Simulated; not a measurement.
A set of 12 reactions (group exchange), with CCSD(T)/CBS values in kJ/mol:

```csv
reaction,ΔE
`C=C(F)S[SiH3]` + CH₄ → `C=C(C)S[SiH3]` + H–F,-46.6
`[SiH3]SS[SiH3]` + `[SiH3][SeH]` → `[SiH3][SiH2][SeH]` + `[SiH3]SS`,56.2
`C=CS[Si](F)(F)F` + `O=C[SiH](O)O` → `O[SiH](O)[Si](F)(F)F` + `C=CSC=O`,48.6
`O=C[SeH]` + `BN[SiH3]` → `[SiH3]NB[SeH]` + `C=O`,-68.6
`[AlH2][CH]1[SiH2]B1[SiH3]` + `CBC` → `C[B](C)[AlH2]` + `[SiH3]B1C[SiH2]1`,133.9
`B/C=C1\O[SiH2]1` + `CC[SiH2]C` → `BCC[SiH2]C` + `C=C1O[SiH2]1`,42.8
`N[BH][GeH3]` + `F[SiH]1CO1` → `F[Si]1([GeH3])CO1` + `BN`,-20.5
`N=CBCCF` + `BC#C` → `BBC=N` + `C#CCCF`,94.7
`CC(=N)CF` + `CC=O` → `CC(=N)C(C)=O` + `CF`,-15.8
`CCC(=O)CC` + `CC(Cl)Cl` → `CCC(Cl)Cl` + `CCC(C)=O`,0.1
`OCC(F)[SiH3]` + `O[SiH2][SiH3]` → `OC[SiH2][SiH2]O` + `FC[SiH3]`,8.9
`BN([SiH3])[SiH2]Cl` + `BC=C` → `BC(B)=C` + `[SiH3]N[SiH2]Cl`,107.3
```

Computed with an electronic-structure code on PBE0-D4/def2-TZVP structures; ΔE is electronic, products minus reactants. CCSD(T)/CBS adds triple-zeta CCSD(T) − MP2 to the extrapolated MP2 energy (def2 sets, frozen cores). This one scheme is used for every species. DFT in def2-TZVPP. B3LYP here is the variant with VWN-RPA as its local correlation; programs differ in this. For Ge, Se outer-core shells are correlated without core-valence functions, which leaves a few kJ/mol of doubt a bond. Scalar relativity is left out up to krypton. One conformer a species, not always the lowest. Close contacts that the SMILES don't draw, and that count in the energies: H···Al 1.99 Å in `[AlH2][CH]1[SiH2]B1[SiH3]`.

**Question.** Give the mean, mean absolute and largest difference (level minus CCSD(T)/CBS, kJ/mol) for: PBE-D4, PBE0-D4, ωB97X-V, ωB97M-V, B2PLYP, PBE0, B3LYP, SCS-MP2/def2-TZVPP, CCSD(T)/def2-TZVPP, HF/def2-QZVPP, MP2/def2-QZVPP, SCS-MP2/def2-QZVPP, HF/CBS(def2), CCSD/CBS(def2). (Best estimate.)

**Answer.** The calculation gave: 
```json
{"level": "PBE-D4", "mean": "-1.9", "mean absolute": "10.9", "largest": "-34.0"}
{"level": "PBE0-D4", "mean": "-1.6", "mean absolute": "6.5", "largest": "-19.4"}
{"level": "ωB97X-V", "mean": "0.4", "mean absolute": "4.7", "largest": "19.9"}
{"level": "ωB97M-V", "mean": "2.7", "mean absolute": "3.1", "largest": "17.7"}
{"level": "B2PLYP", "mean": "1.3", "mean absolute": "5.4", "largest": "18.8"}
{"level": "PBE0", "mean": "-1.3", "mean absolute": "8.3", "largest": "-21.6"}
{"level": "B3LYP", "mean": "0.3", "mean absolute": "10.1", "largest": "31.4"}
{"level": "SCS-MP2/def2-TZVPP", "mean": "1.7", "mean absolute": "1.8", "largest": "5.7"}
{"level": "CCSD(T)/def2-TZVPP", "mean": "0.8", "mean absolute": "1.7", "largest": "5.4"}
{"level": "HF/def2-QZVPP", "mean": "1.0", "mean absolute": "6.4", "largest": "22.9"}
{"level": "MP2/def2-QZVPP", "mean": "1.2", "mean absolute": "3.5", "largest": "10.3"}
{"level": "SCS-MP2/def2-QZVPP", "mean": "1.2", "mean absolute": "1.9", "largest": "7.2"}
{"level": "HF/CBS(def2)", "mean": "1.0", "mean absolute": "6.4", "largest": "22.8"}
{"level": "CCSD/CBS(def2)", "mean": "-0.5", "mean absolute": "1.9", "largest": "4.1"}
```

The largest T1 diagnostic in the set is 0.016, for `B/C=C1\O[SiH2]1` (customary mark 0.02).

CCSD(T)/CBS is a level of theory with its own doubt, and the functionals carry their triple-zeta basis error, so these figures describe this set and don't rank the functionals.

Wall times of runs on species here (2 to 16 atoms): PBE-D4/def2-TZVPP single point (48 runs), 0.2 to 12 s each on 2 to 4 threads, plus one NVIDIA H100 GPU for 3 of the runs; CCSD(T)/def2-QZVPP single point (5 runs), 0.75 to 18 s each on 2 threads; wB97X-V/def2-TZVPP single point (48 runs), 0.4 to 14 s each on 2 to 4 threads, plus one NVIDIA H100 GPU for 3 of the runs; wB97M-V/def2-TZVPP single point (48 runs), 0.55 to 20 s each on 2 to 4 threads, plus one NVIDIA H100 GPU for 3 of the runs; PBE0-D4/def2-TZVP relaxation (48 runs), 0.76 s to 1.7 min each on 2 to 4 threads, plus one NVIDIA H100 GPU for 3 of the runs; PBE0-D4/def2-TZVP vibrational analysis (38 runs), 1.2 s to 5.5 min each on 2 to 4 threads, plus one NVIDIA H100 GPU for one of the runs. They ran on various AMD EPYC, Arm Neoverse and Intel Xeon processors (where recorded). Some hosts and some GPUs were shared, and the program was a development build.
